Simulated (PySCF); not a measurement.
Radial density of At⁺ (astatine, charge +1)

r2SCAN, [Xe] 4f14 5d10 6s2 6p4, high-spin 3P determinant. Calculation: PySCF 2.14, in aug-cc-pV5Z-PP with ECP60MDF; scalar relativity through the core potential. This is the valence pseudo-density: the core potential removes the inner electrons and smooths the orbitals near the nucleus.

```
r (bohr)  4πr²ρ (e/bohr)  4πr²(ρα − ρβ)
 0.00468       1.185e-05         0.0000
 0.00787       2.845e-05         0.0000
  0.0132       6.243e-05         0.0000
  0.0223       0.0001165         0.0000
  0.0374       0.0001839         0.0000
  0.0630       0.0003092         0.0000
   0.106        0.001198         0.0000
   0.178         0.01182         0.0002
   0.300          0.2555         0.0040
   0.504           6.633         0.1058
   0.848           24.24         0.1184
    1.43           9.360         0.3829
    2.40           3.116         1.0589
    4.03          0.3530         0.1487
    6.79        0.002963         0.0010
```

Energies and moments cover only the electrons outside the core potential. Spin-orbit coupling is strong in this species (close to jj coupling), so the high-spin LS determinant is a model state, not a physical level.

Time and hardware: the PySCF run behind this needed 6.7 s on 2 threads of Arm Neoverse V2. The host was shared with other jobs, which can slow a run. Work shared with other runs, such as the integrals, isn't counted.
